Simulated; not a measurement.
Correlation energies from several functionals, in hartree. Species: Mo [Kr] 4d5 5s1; Tb61+ [He] 2s2; No [Rn] 5f14 7s2; Dy48+ [Ar]. All-electron calculation, non-relativistic Kohn-Sham, exchange-only PBE, spin-polarised, spherical densities, point nucleus. Program: a radial shooting solver on a logarithmic mesh with Libxc functionals. Every spin shell is full or empty, so the densities are truly spherical. Functionals are evaluated on that one density, not self-consistently.

| functional | Mo | Tb61+ | No | Dy48+ |
|---|---|---|---|---|
| PW92 | -3.8119 | -0.55380 | -10.970 | -2.2814 |
| VWN5 | -3.8295 | -0.55528 | -11.013 | -2.2890 |
| PZ | -3.8047 | -0.55620 | -10.984 | -2.2889 |
| Wigner | -2.0712 | -0.22336 | -5.5262 | -1.0012 |
| PBE | -2.0778 | -0.11289 | -6.6113 | -0.89515 |
| PBEsol | -2.3656 | -0.14360 | -7.3589 | -1.0536 |
| LYP | -1.9974 | -0.14372 | -5.6491 | -0.94639 |
| P86 | -2.3595 | -0.42006 | -7.4023 | -1.3611 |
| PW91 | -2.2518 | -0.16227 | -7.0689 | -1.0620 |
| TPSS | -2.0742 | -0.11530 | -6.6087 | -0.90052 |
| SCAN | -2.0842 | -0.12333 | -6.6865 | -0.90017 |
| r2SCAN | -2.1018 | -0.12382 | -6.6930 | -0.90838 |
| B95 | -2.5012 | -0.24146 | -8.2674 | -1.3917 |
| Tao-Mo | -1.9947 | -0.091629 | -6.4925 | -0.84561 |

Time and hardware: 4 timed runs behind this took 0.11 to 0.5 s of wall time each, on one thread (processor not recorded).
